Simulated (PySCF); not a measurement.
These are M06-2X/def2-TZVP // B3LYP-D3(BJ)/def2-SVP (PySCF 2.14.0) values and carry that method's errors. All species are isolated molecules in the gas phase. One relaxed conformer stands for a flexible species; it need not be the lowest. Excitations are Tamm–Dancoff values on a coarser integration grid. The basis has no diffuse functions, so Rydberg states are missing or too high.

Reference species (SMILES): `[SiH3][In]([SiH3])[SiH3]` (neutral, multiplicity 1).

```yaml
T1 excitation (TDA): 2.73 eV
LUMO: -1.95 eV
HOMO–LUMO gap: 5.85 eV
```

Changed species: `C[N](C)[In]([N](C)C)[N](C)C` (3 of 3 SiH3 replaced by N(CH3)2; the reference has 0 of 3 SiH3 replaced by N(CH3)2).

Question: What does the change do to the T1 excitation (TDA), LUMO and HOMO–LUMO gap?

Answer: the T1 excitation (TDA) increases by 0.62 eV, to 3.35 eV; the LUMO rises by 1.59 eV, to -0.36 eV; the HOMO–LUMO gap increases by 0.74 eV, to 6.59 eV.
